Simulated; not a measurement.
## Energy profile

The step: AlHCl₂ ([Cl][AlH][Cl]) + CH₄O ([CH3][OH]) → CH₃AlCl₂O ([CH3][O][Al]([Cl])[Cl]) + H₂; bonds formed: H2–H5; dative contacts that become bonds: Al1–O6; bonds broken: Al1–H2, H5–O6 (atoms numbered as in the saddle structure below).

Al1  (-1.371, 0.382, -0.188)
H2  (-1.572, -1.105, 0.716)
Cl3  (-1.368, 0.018, -2.249)
Cl4  (-2.516, 1.943, 0.583)
H5  (-0.564, -0.846, 0.817)
O6  (0.233, 0.085, 0.577)
C7  (1.534, -0.092, 0.036)
H8  (1.954, 0.887, -0.201)
H9  (2.165, -0.575, 0.783)
H10  (1.506, -0.697, -0.873)
(Å)

Electronic energies by CCSD(T) at an estimated basis limit (MP2 extrapolated from triple and quadruple zeta, plus CCSD(T) − MP2 in triple zeta), on PBE0-D4/def2-TZVP structures; CH₅AlCl₂O, singlet; no counterpoise correction. Basis: def2-TZVPP and def2-QZVPP; cores frozen in the correlated methods. Extrapolation: Hartree–Fock as exp(−7.88 √X), correlation as X^−2.97.

(1) Give the profile in kJ/mol, counted from the separated reactants. (Judge from chemistry; the value comes from the calculation.)

No T1 diagnostic of these runs exceeds 0.011.

Answers

(1) Computed:
```
                                                                                                                                 point  kJ/mol
separated: AlHCl₂ (linked as [Cl][AlH][Cl]; Al1, H2, Cl3, Cl4; singlet) + CH₄O (linked as [CH3][OH]; H5, O6, C7, H8, H9, H10; singlet)     0.0
                                                                                                                       start structure  -124.8
                                                                                                                                saddle   -26.9
                                                                                                                         end structure  -120.8
           separated: CH₃AlCl₂O (linked as [CH3][O][Al]([Cl])[Cl]; Al1, Cl3, Cl4, O6, C7, H8, H9, H10; singlet) + H₂ (H2, H5; singlet)  -112.3
```
The saddle lies below the separated reactants: the barrier is submerged.

The step is the kind of ligand exchange by which a precursor binds to a hydroxyl group, or is hydrolysed, in atomic layer deposition of oxides.

For scale, one of the runs: CCSD(T)/def2-TZVPP, 258 basis functions, launched by `dft run in.yaml --threads 8 --pin off --events-out ev --progress --plain --max-ram 19148MiB`. Time: 110 s of wall clock on 8 CPU threads of an Arm Neoverse V1; the host was shared. Peak host memory: 5.6 GiB.
